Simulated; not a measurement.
Sg5+, configuration [Rn] 5f14 6d1 (the NIST ground configuration). Calculated with a radial shooting solver on a logarithmic mesh with Libxc functionals: Dirac Kohn-Sham, PBE, spin-unpolarised, spherical densities, finite nucleus; open shells fill j = l - 1/2 first; Fermi nuclear charge, rms radius 5.97 fm (estimated from 0.836 A^(1/3) + 0.57 fm).

Unscreened Slater integrals over Kohn-Sham orbitals (hartree). Large and small components are both included. Empty in this configuration: 6d5/2.

| integral | value |
|---|---|
| F0(6d3/2,6d3/2) | 0.50884 |
| F2(6d3/2,6d3/2) | 0.27753 |
| F0(6d3/2,5f7/2) | 0.62057 |
| F2(6d3/2,5f7/2) | 0.20580 |
| G3(6d3/2,5f7/2) | 0.076656 |
| G5(6d3/2,5f7/2) | 0.060076 |
| F0(6d3/2,5f5/2) | 0.62282 |
| F2(6d3/2,5f5/2) | 0.20117 |
| G1(6d3/2,5f5/2) | 0.084899 |
| G3(6d3/2,5f5/2) | 0.071789 |
| F0(6d3/2,6p3/2) | 0.56238 |
| F2(6d3/2,6p3/2) | 0.29313 |
| G1(6d3/2,6p3/2) | 0.35187 |
| G3(6d3/2,6p3/2) | 0.22220 |
| F0(6d3/2,6d5/2) | 0.49762 |
| F2(6d3/2,6d5/2) | 0.27112 |
| G2(6d3/2,6d5/2) | 0.27013 |
| G4(6d3/2,6d5/2) | 0.18324 |
| F0(5f7/2,5f7/2) | 1.0438 |
| F2(5f7/2,5f7/2) | 0.52628 |
| F4(5f7/2,5f7/2) | 0.34763 |
| F6(5f7/2,5f7/2) | 0.25692 |
| F0(5f7/2,5f5/2) | 1.0569 |
| F2(5f7/2,5f5/2) | 0.53277 |
| F4(5f7/2,5f5/2) | 0.35202 |
| G2(5f7/2,5f5/2) | 0.53152 |
| G4(5f7/2,5f5/2) | 0.35133 |
| G6(5f7/2,5f5/2) | 0.25975 |
| F0(5f7/2,6p3/2) | 0.75265 |
| F2(5f7/2,6p3/2) | 0.30656 |
| G2(5f7/2,6p3/2) | 0.16026 |
| G4(5f7/2,6p3/2) | 0.12494 |
| F0(5f7/2,6d5/2) | 0.59744 |
| F2(5f7/2,6d5/2) | 0.18913 |
| F4(5f7/2,6d5/2) | 0.097164 |
| G1(5f7/2,6d5/2) | 0.077034 |
| G3(5f7/2,6d5/2) | 0.065963 |
| G5(5f7/2,6d5/2) | 0.052209 |
| F0(5f5/2,5f5/2) | 1.0706 |
| F2(5f5/2,5f5/2) | 0.54001 |
| F4(5f5/2,5f5/2) | 0.35706 |
| F0(5f5/2,6p3/2) | 0.75674 |
| F2(5f5/2,6p3/2) | 0.30192 |
| G2(5f5/2,6p3/2) | 0.15088 |
| G4(5f5/2,6p3/2) | 0.11875 |
| F0(5f5/2,6d5/2) | 0.59945 |
| F2(5f5/2,6d5/2) | 0.18469 |
| F4(5f5/2,6d5/2) | 0.093591 |
| G1(5f5/2,6d5/2) | 0.070576 |
| G3(5f5/2,6d5/2) | 0.061683 |
| G5(5f5/2,6d5/2) | 0.049145 |
| F0(6p3/2,6p3/2) | 0.64541 |
| F2(6p3/2,6p3/2) | 0.35595 |
| F0(6p3/2,6d5/2) | 0.54599 |
| F2(6p3/2,6d5/2) | 0.27834 |
| G1(6p3/2,6d5/2) | 0.32122 |
| G3(6p3/2,6d5/2) | 0.20344 |
| F0(6d5/2,6d5/2) | 0.48735 |
| F2(6d5/2,6d5/2) | 0.26636 |
| F4(6d5/2,6d5/2) | 0.18068 |

Timing: the run behind this needed 0.28 s of wall time on one thread (processor not recorded).
